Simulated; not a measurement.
Cm XXII, configuration [Xe] 4f14 5d7 (the NIST ground configuration).

All-electron calculation, non-relativistic Kohn-Sham, TPSS, spin-polarised, spherical densities, point nucleus; open shells are filled with parallel spins first (spin-orbit coupling, left out, can overturn this in heavy ions); meta-GGA in the generalised Kohn-Sham scheme; relativity is left out, which matters for an element this heavy. Program: a radial shooting solver on a logarithmic mesh with Libxc functionals.

Energy parts (hartree):
part                       energy
total                 -28247.4294
kinetic                28242.8151
electron-nucleus      -65700.1852
Hartree                 9657.5836
exchange-correlation    -447.6429

Orbitals (lengths in bohr, moments of r in powers of bohr; r(max) is where P^2 peaks):
| orbital | occ. | eigenvalue (hartree) | r(max) | <1/r> | <r^2> | <r> |
|---|---|---|---|---|---|---|
| 1s down | 1 | -4052.469 | 0.01046 | 95.46 | 0.0003311 | 0.01574 |
| 1s up | 1 | -4052.469 | 0.01046 | 95.46 | 0.0003311 | 0.01574 |
| 2s up | 1 | -723.1940 | 0.05649 | 22.68 | 0.005068 | 0.06579 |
| 2s down | 1 | -723.1583 | 0.05649 | 22.68 | 0.005067 | 0.06578 |
| 2p up | 3 | -701.0893 | 0.04371 | 22.72 | 0.003718 | 0.05546 |
| 2p down | 3 | -701.0627 | 0.04371 | 22.72 | 0.003718 | 0.05546 |
| 3s up | 1 | -197.6028 | 0.1522 | 8.970 | 0.03030 | 0.1632 |
| 3s down | 1 | -197.5902 | 0.1522 | 8.971 | 0.03030 | 0.1631 |
| 3p up | 3 | -186.7357 | 0.1425 | 8.934 | 0.02759 | 0.1546 |
| 3p down | 3 | -186.7226 | 0.1425 | 8.935 | 0.02759 | 0.1546 |
| 3d up | 5 | -166.5208 | 0.1109 | 8.888 | 0.02079 | 0.1337 |
| 3d down | 5 | -166.4959 | 0.1109 | 8.888 | 0.02079 | 0.1337 |
| 4s up | 1 | -63.39374 | 0.3295 | 4.112 | 0.1332 | 0.3444 |
| 4s down | 1 | -63.37879 | 0.3296 | 4.111 | 0.1332 | 0.3443 |
| 4p up | 3 | -58.28984 | 0.3257 | 4.038 | 0.1331 | 0.3429 |
| 4p down | 3 | -58.27048 | 0.3258 | 4.037 | 0.1330 | 0.3429 |
| 4d up | 5 | -48.78774 | 0.3124 | 3.896 | 0.1303 | 0.3371 |
| 4d down | 5 | -48.75846 | 0.3126 | 3.896 | 0.1302 | 0.3370 |
| 4f up | 7 | -35.60756 | 0.2624 | 3.682 | 0.1182 | 0.3194 |
| 4f down | 7 | -35.57390 | 0.2624 | 3.684 | 0.1180 | 0.3192 |
| 5s up | 1 | -26.04205 | 0.6583 | 2.018 | 0.5078 | 0.6760 |
| 5s down | 1 | -25.87717 | 0.6575 | 2.021 | 0.5076 | 0.6757 |
| 5p up | 3 | -23.90794 | 0.6722 | 1.949 | 0.5364 | 0.6937 |
| 5p down | 3 | -23.74252 | 0.6715 | 1.950 | 0.5366 | 0.6937 |
| 5d up | 5 | -20.07225 | 0.7017 | 1.808 | 0.6027 | 0.7330 |
| 5d down | 2 | -19.90941 | 0.7013 | 1.808 | 0.6041 | 0.7336 |

The highest occupied level is 5d down at -541.76 eV. Virial ratio -V/T = 2.00016. The spin density at the nucleus is -3.415 e/bohr^3 (1s -0.024, 2s -1.525, 3s -1.256, 4s 1.493, 5s -2.103). Summed over all electrons, <r^2> = 12.94 bohr^2, which gives a Langevin (diamagnetic) susceptibility term of -10.3 x 10^-6 cm^3/mol. Spin moment in Bohr magnetons: 3. For comparison, the ionisation energy in NIST's Atomic Spectra Database is 550 eV (theoretical). In exact Kohn-Sham theory the highest level is minus the ionisation energy, but local and semilocal functionals leave it too shallow, through self-interaction and a potential that decays too fast; potentials with the right tail come closer.

The calculation behind this needed 0.2 s of wall time on one thread (processor not recorded).
